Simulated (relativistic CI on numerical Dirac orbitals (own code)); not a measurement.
## Energy levels of Np40+

Computed by Dirac-Coulomb-Breit CI, orbitals from a KLI potential per configuration, a model potential for QED, unscaled Slater integrals (own radial code, finite nucleus).

Configuration list (outside the closed core [Ar] 3d10): 4s2.4p6.4d10.4f7, 4s2.4p6.4d9.4f8, 4s2.4p6.4d10.4f6.5s, 4s2.4p5.4d10.4f8, 4s2.4p6.4d10.4f6.5p, 4s2.4p6.4d10.4f5.5s2, 4s.4p6.4d10.4f8, 4s2.4p6.4d10.4f6.6s, 4p6.4d10.4f9, 4p6.4d10.4f7.5s2. Levels of other configurations are missing.

The lowest level is 4s2.4p6.4d10.4f7 6P°_7/2, with 27 % of that term; Hund's rules for 4s2.4p6.4d10.4f7 give 8S° with J = 7/2, of which the calculation keeps J, while another term leads.

```csv
No.,Configuration,Term,J,E (cm⁻¹),%,Next component (%),jj configuration (%)
1,4s2.4p6.4d10.4f7,6P°,7/2,0.0,27,21 8S°,4f7/2 (64)
2,4s2.4p6.4d10.4f7,8S°,7/2,68693.2,28,18 4H°,4f5/2^5 4f7/2^2 (45)
3,4s2.4p6.4d10.4f7,6D°,5/2,116937.0,20,20 4D°,4f5/2^5 4f7/2^2 (86)
4,4s2.4p6.4d10.4f7,4H°,9/2,120303.5,23,16 6I°,4f5/2^5 4f7/2^2 (94)
5,4s2.4p6.4d10.4f7,4K°,17/2,132414.5,32,22 6I°,4f5/2^5 4f7/2^2 (89)
6,4s2.4p6.4d10.4f7,4H°,7/2,136679.9,18,16 6I°,4f5/2^5 4f7/2^2 (63)
7,4s2.4p6.4d10.4f7,6I°,11/2,146070.5,22,19 4H°,4f5/2^5 4f7/2^2 (82)
8,4s2.4p6.4d10.4f7,6P°,3/2,147081.9,31,20 6D°,4f5/2^5 4f7/2^2 (65)
9,4s2.4p6.4d10.4f7,6I°,13/2,152426.7,21,21 4H°,4f5/2^5 4f7/2^2 (83)
10,4s2.4p6.4d10.4f7,6F°,9/2,162739.7,16,12 4G°,4f5/2^5 4f7/2^2 (78)
11,4s2.4p6.4d10.4f7,6I°,15/2,166154.1,32,23 4K°,4f5/2^5 4f7/2^2 (66)
12,4s2.4p6.4d10.4f7,4D°,7/2,176870.0,25,18 2F°,4f5/2^5 4f7/2^2 (49)
13,4s2.4p6.4d10.4f7,6D°,5/2,183604.1,20,17 4G°,4f5/2^5 4f7/2^2 (65)
14,4s2.4p6.4d10.4f7,6G°,11/2,187308.6,24,19 4H°,4f5/2^5 4f7/2^2 (77)
15,4s2.4p6.4d10.4f7,6H°,13/2,202131.0,20,20 4H°,4f5/2^5 4f7/2^2 (77)
16,4s2.4p6.4d10.4f7,6D°,9/2,205918.1,26,21 4F°,4f5/2^4 4f7/2^3 (80)
17,4s2.4p6.4d10.4f7,4D°,3/2,206315.6,30,24 4F°,4f5/2^5 4f7/2^2 (59)
18,4s2.4p6.4d10.4f7,4G°,7/2,207859.1,20,15 4F°,4f5/2^5 4f7/2^2 (65)
19,4s2.4p6.4d10.4f7,6I°,17/2,214918.0,35,25 4N°,4f5/2^4 4f7/2^3 (85)
20,4s2.4p6.4d10.4f7,6P°,5/2,220069.6,38,17 4D°,4f5/2^4 4f7/2^3 (68)
21,4s2.4p6.4d10.4f7,6I°,11/2,222149.6,37,19 4G°,4f5/2^4 4f7/2^3 (78)
22,4s2.4p6.4d10.4f7,4D°,1/2,223748.4,52,16 6D°,4f5/2^5 4f7/2^2 (59)
23,4s2.4p6.4d10.4f7,6D°,7/2,225437.2,23,20 6I°,4f5/2^4 4f7/2^3 (66)
24,4s2.4p6.4d10.4f7,6I°,13/2,230776.6,41,14 4H°,4f5/2^4 4f7/2^3 (68)
25,4s2.4p6.4d10.4f7,4G°,9/2,232756.5,22,19 2G°,4f5/2^5 4f7/2^2 (66)
26,4s2.4p6.4d10.4f7,6D°,3/2,235452.6,22,19 6P°,4f5/2^4 4f7/2^3 (82)
27,4s2.4p6.4d10.4f7,6I°,15/2,237519.2,30,19 2K°,4f5/2^4 4f7/2^3 (60)
28,4s2.4p6.4d10.4f7,6D°,1/2,238050.9,53,21 6F°,4f5/2^4 4f7/2^3 (72)
29,4s2.4p6.4d10.4f7,4N°,19/2,245513.1,35,28 2M°,4f5/2^4 4f7/2^3 (97)
30,4s2.4p6.4d10.4f7,4N°,23/2,246679.8,41,39 2O°,4f5/2^4 4f7/2^3 (97)
31,4s2.4p6.4d10.4f7,4G°,9/2,252390.1,22,15 4H°,4f5/2^4 4f7/2^3 (81)
32,4s2.4p6.4d10.4f7,4H°,13/2,252581.0,28,26 4L°,4f5/2^4 4f7/2^3 (94)
33,4s2.4p6.4d10.4f7,2F°,5/2,254359.9,28,21 4G°,4f5/2^4 4f7/2^3 (57)
34,4s2.4p6.4d10.4f7,6G°,7/2,257644.9,32,13 2G°,4f5/2^4 4f7/2^3 (88)
35,4s2.4p6.4d10.4f7,4K°,11/2,258467.1,27,20 2I°,4f5/2^4 4f7/2^3 (91)
36,4s2.4p6.4d10.4f7,4N°,21/2,263289.4,41,20 2N°,4f5/2^4 4f7/2^3 (91)
37,4s2.4p6.4d10.4f7,4L°,15/2,265378.2,39,13 4M°,4f5/2^4 4f7/2^3 (86)
38,4s2.4p6.4d10.4f7,2P°,3/2,265989.9,23,21 6P°,4f5/2^4 4f7/2^3 (49)
39,4s2.4p6.4d10.4f7,4H°,11/2,269457.8,35,22 4I°,4f5/2^4 4f7/2^3 (94)
40,4s2.4p6.4d10.4f7,6H°,5/2,271529.6,20,19 6D°,4f5/2^4 4f7/2^3 (70)
41,4s2.4p6.4d10.4f7,6G°,9/2,274634.6,22,16 2G°,4f5/2^4 4f7/2^3 (84)
42,4s2.4p6.4d10.4f7,6F°,5/2,278890.7,33,14 4F°,4f5/2^4 4f7/2^3 (74)
43,4s2.4p6.4d10.4f7,2I°,11/2,281589.9,22,22 6G°,4f5/2^4 4f7/2^3 (83)
44,4s2.4p6.4d10.4f7,4G°,7/2,282552.8,34,18 4H°,4f5/2^4 4f7/2^3 (84)
45,4s2.4p6.4d10.4f7,2K°,15/2,284040.3,23,19 4K°,4f5/2^4 4f7/2^3 (95)
```

Energies count from the lowest computed level; ° marks odd parity. Filled j subshells are mostly left out of the jj labels.

The mean weight of the leading LS term, summed over parents, in these 45 levels is 29 %, and that of the leading jj configuration (from the same eigenvectors) 76 %, so the LS labels are nominal.

At this charge energies of transitions that change n are usually good to better than 1 %, and those within a shell (Δn = 0) to a few per cent. Terms inside the open d or f shell come out too wide with unscaled integrals, by 10 to 20 % near the neutral atom and by less at high charge.

LS names give the leading component of a level, which can be under half, so a name can repeat, a term be missing and a line seem to break the LS rules.

Timing: the run behind this needed 10 s on one thread (processor not recorded).
